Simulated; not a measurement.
Geometry (Å), basis def2-SVP:
```xyz
4

Sc    -0.30994     0.07107     0.42106
F     -1.47633    -1.06257    -0.25698
F      0.63434     1.20892    -0.83371
F      1.56518    -0.31217     0.10821
```

Output of a run of the program:

```
WARN dft: RAYON_NUM_THREADS=1 ignored (pool sized by the plan → 1); use --threads N
Functional definition: PBE0
integrals: 0.03 GiB planned
728 factors; integrals over basis functions are off by at most 4.6e-4 eV
mean field: 0.38 GiB planned
mean field evaluation 1: about -28809.3040 eV, gradient 6.2e1 eV
mean field evaluation 2: about -28436.2871 eV, gradient 3.1e2 eV
mean field evaluation 4: about -28821.7762 eV, gradient 1.6e1 eV
mean field evaluation 8: about -28822.7081 eV, gradient 6.9e-2 eV
mean field evaluation 16: about -28822.7694 eV, gradient 1.7e-3 eV
mean field -28822.76943110 eV, -1059.2172398180 hartree, gradient 4.7e-5 eV, S^2 0.762590; 2 other end points of the search recorded, 0 dependent functions left out
reference -28822.76952651 eV, -1059.2172433242 hartree; 24, 23 occupied and 49, 50 virtual orbitals, 728 factors
Total energy: -28822.76952651 eV, -1059.2172433242 hartree
```

### Question
Write an input that produces this run.

### Answer
Several could match; the one computed here: 
Input:
```yaml
crystal:
  periodic: [false, false, false]
  atoms:
    - {symbol: Sc, position_ang: [-0.30994329, 0.07106844, 0.42106332]}
    - {symbol: F, position_ang: [-1.47632638, -1.06257391, -0.25697906]}
    - {symbol: F, position_ang: [0.63434471, 1.20892081, -0.83371197]}
    - {symbol: F, position_ang: [1.56518269, -0.31217326, 0.10820995]}
basis:
  gaussian:
    orbitals: def2-SVP
hamiltonian:
  xc: {name: PBE0}
total_charge: 1
magnetization: {spin_polarized: true, initial_magnetization: 1}
```
